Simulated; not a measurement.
U81+, configuration [Ne] 3s1 (the NIST ground configuration).

Calculated with a radial shooting solver on a logarithmic mesh with Libxc functionals: Dirac Kohn-Sham, PBE, spin-unpolarised, spherical densities, finite nucleus; Fermi nuclear charge, rms radius 5.8571 fm.

Energy parts (eV):
part                       energy
total                  -506673.15
kinetic                 656727.25
electron-nucleus      -1190231.58
Hartree                  32072.53
exchange-correlation     -5241.35

Orbitals (lengths in bohr, moments of r in powers of bohr; <r^-3> diverges for s and p1/2):
| orbital | occ. | eigenvalue (eV) | <r^-3> | <r^4> | <r> | <r^2> | small-component weight |
|---|---|---|---|---|---|---|---|
| 1s1/2 | 2 | -123974.8 | - | 1.954e-07 | 0.01365 | 0.0002616 | 1.27e-01 |
| 2s1/2 | 2 | -29446.09 | - | 0.00002492 | 0.05580 | 0.003753 | 3.07e-02 |
| 2p1/2 | 2 | -28824.99 | - | 0.00001408 | 0.04509 | 0.002572 | 3.08e-02 |
| 2p3/2 | 4 | -24877.21 | 36620 | 0.00002598 | 0.05493 | 0.003664 | 2.63e-02 |
| 3s1/2 | 1 | -12115.80 | - | 0.0006687 | 0.1359 | 0.02124 | 1.23e-02 |

The highest occupied level is 3s1/2 at -12115.8 eV. Summed over all electrons, <r^2> = 0.04907 bohr^2, which gives a Langevin (diamagnetic) susceptibility term of -0.0389 x 10^-6 cm^3/mol. For comparison, the ionisation energy in NIST's Atomic Spectra Database is 12160 eV (theoretical). In exact Kohn-Sham theory the highest level is minus the ionisation energy; the functional's error, spin-orbit coupling or QED terms that a run lacks, the filling of open shells and the uncertainty of a tabulated value can all part the two.

Beside tabulated values, note that spin-unpolarised runs miss the spin-polarisation part of the exchange energy of open shells.

Timing: the run behind this took 0.05 s of wall time on one thread (processor not recorded).
